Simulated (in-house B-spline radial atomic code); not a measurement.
**RPA and G0W0 on BLYP: Ra⁺**

Configuration [Rn] 7s1, highest spin, mean-field start BLYP. Computed with an all-electron radial atomic-structure program (B-spline basis): all electrons, scalar-relativistic (spin-free one-electron X2C), finite nucleus, each spin shell either full or empty, empty states to l = 9 with an (l + 1/2)⁻⁴ tail; G0W0 by contour deformation at full frequency.

Without the two-electron picture change, the correlation of inner shells comes somewhat too large for so heavy an element.

RPA overbinds a lone outer s electron by self-correlation, and G0W0 tends to as well.

Command:
```bash
python run_gw.py task.json out
```
Settings (radii: box in bohr, nucleus in fm):
```
Z                        88
electrons                87
configuration            [Rn] 7s1
hamiltonian              x2c
method                   b88,lyp
lmax                     9
rms_radius               5.7211
spin_polarised           True
box_radius               23.78
intervals                69
ion_configuration        [Xe] 4f14 5d10 6s2 6p6
```

Run time, properties included: 27 s on 1 thread of Arm Neoverse N1 (shared host).

Energies (hartree):

| term | value |
| --- | --- |
| mean-field total | -24982.76321 |
| Hartree-Fock functional on these orbitals | -24974.42256 |
| direct second order | -8.9044 |
| second-order exchange | 2.1954 |
| SOSEX correction | 2.0669 |

Q: What is the RPA correlation energy, and what remains with SOSEX?

A: RPA gives -7.8279 hartree (-2.45 eV per electron); RPA + SOSEX gives -5.761, and the second-order doubles -6.709 hartree (no singles). SOSEX takes back 26 % of the RPA value.

Quasi-particle levels (eV):

| level | occupied | mean field | Σx - vxc | Σc | QP weight | G0W0 |
| --- | --- | --- | --- | --- | --- | --- |
| 7s up | yes | -7.869 | -1.58 | ? | ? | ? |
| 7s down | no | -7.428 | 3.72 | -2.05 | 0.752 | -5.761 |

G0W0 = mean field + (Σx - vxc) + Σc, with Σc (partial-wave tail included) taken at the quasi-particle energy. Only the outer levels were computed. Levels of low weight are left out.

Q: Where does G0W0 put 7s up?

A: At -10.575 eV, with Σc = -1.12 eV and a quasi-particle weight of 0.892. The tabulated removal energy is 10.147 eV (NIST, measured); the calculation leaves out spin-orbit coupling, Breit and QED terms, and what these don't explain is the method's own error.

Q: What does it cost to remove one electron (to [Xe] 4f14 5d10 6s2 6p6) by differences of total energies, each species on its own start (correlation terms add to the Hartree-Fock functional)?

A: BLYP 10.273 eV, Hartree-Fock functional 9.403 eV, + RPA 10.608 eV, + RPA + SOSEX 10.078 eV, + second order 10.719 eV. Tabulated: 10.147 eV (NIST, measured); the calculation leaves out spin-orbit coupling, Breit and QED terms, and what these don't explain is the method's own error.
